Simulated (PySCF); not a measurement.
# Property card for `CC[O][Ga-]([O]CC)([O]CC)[O]CC`

C₈H₂₀GaO₄ (charge -1).
Atom-mapped SMILES: `[CH3:1][CH2:2][O:3][Ga-:4]([O:5][CH2:6][CH3:7])([O:8][CH2:9][CH3:10])[O:11][CH2:12][CH3:13]` (hydrogens: H14, H15, H16 on C1; H17, H18 on C2; H19, H20 on C6; H21, H22, H23 on C7; H24, H25 on C9; H26, H27, H28 on C10; H29, H30 on C12; H31, H32, H33 on C13)

From PBE0-D3(BJ)/def2-SVP geometry optimisation, gas phase (PySCF):

- Point group: C1
- Rotational constants A, B, C: 0.614, 0.532, 0.459 GHz

PBE/pcSseg-1 ground state and GIAO shieldings, non-relativistic (PySCF):

- HOMO energy: -1.42 eV
- LUMO energy: 3.83 eV
- HOMO–LUMO gap: 5.25 eV
- 13C chemical shifts (computed TMS as zero) by class: 66.6 (C2/C6/C9/C12), 24.4 (C1/C7/C10/C13) ppm
- 1H chemical shifts (computed TMS as zero) by class: 4.11 (H17/H18/H19/H20/H24/H25/H29/H30), 1.18 (H14/H15/H16/H21/H22/H23/H26/H27/H28/H31/H32/H33) ppm
- Isotropic shieldings of nuclei other than C and H, by class: 265 (O3/O5/O8/O11), 1509 (Ga4) ppm

Monoisotopic mass of the ion (most abundant isotopes, electron mass counted): 249.0623 u.

The rotational constants make it an asymmetric top with κ = (2B − A − C)/(A − C) = -0.1, midway between the prolate (−1) and oblate (+1) limits. With B = h/(8π²I), that is 505.379 GHz u Å² over I, the principal moments of inertia are 823.7, 950.6 and 1101.8 u Å² (most abundant isotopes).

 The geometry's basis has no diffuse functions, a weakness for an anion. Relativistic effects, spin–orbit coupling among them, are left out although an element past zinc is present. Atoms bound to Ga lack the heavy atom's spin–orbit term in their shielding, so their NMR values are less reliable. NMR classes are plain means over equivalent atoms (diastereotopic ones count apart unless rotation or inversion swaps them), as if these changed places fast; in this geometry the members of some classes differ. No diffuse functions stand in pcSseg-1, which bears on an anion's orbital energies.

One conformer stands for the species.

Wall-clock times with 33 atoms in the input: PBE/pcSseg-1 NMR shielding, 89 s; PBE0-D3(BJ)/def2-SVP geometry optimisation, 10 min. They ran on 2 threads of AMD EPYC 9R45. This isn't a like-for-like benchmark. The hosts were shared, so the times are rough.
